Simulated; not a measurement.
Program: an electronic-structure code. Geometries: PBE0-D4/def2-TZVP. ΔE: electronic, gas phase. CBS: MP2 limit from def2 TZ/QZ plus the TZ coupled-cluster correction, frozen cores. DFT in def2-TZVPP. B3LYP here is the variant with VWN-RPA as its local correlation; programs differ in this. Each species was taken in one conformer, which may not be the lowest.

Consider the ligand exchange at the Si–N bond: `CN([SiH2]O)[SiH2]F` + `[SiH3]S` → `O[SiH2]S[SiH3]` + `CN[SiH2]F`.

```csv
level,ΔE (kJ/mol),difference from CCSD(T)/CBS
PBE-D4,-12.8,-9.9
r2SCAN-D4,-8.4,-5.5
PBE0-D4,-11.2,-8.3
B3LYP-D4,-4.0,-1.1
ωB97X-V,-4.3,-1.4
B2PLYP,-3.6,-0.7
PBE,-14.3,-11.4
r2SCAN,-9.1,-6.2
PBE0,-12.5,-9.6
B3LYP,-6.1,-3.2
MP2/def2-TZVPP,-1.9,1.0
SCS-MP2/def2-TZVPP,0.5,3.4
CCSD(T)/def2-TZVPP,1.3,4.2
HF/def2-QZVPP,-0.5,2.4
HF/CBS(def2),-0.4,2.5
MP2/CBS(def2),-6.1,-3.2
CCSD(T)/CBS,-2.9,0
```

Largest T1 diagnostic among the species: 0.012.

CCSD(T)/CBS has its own doubt, a few kJ/mol and more with outer-core shells, so smaller differences from it don't rank the levels.

Wall times of runs on species here: PBE0-D4/def2-TZVP vibrational analysis (3 runs), 28 s to 3.2 min each. They ran on 2 threads of AMD EPYC 7R13 (where recorded), plus one NVIDIA H100 GPU for one of the runs. Some shared hosts and GPUs; development build.
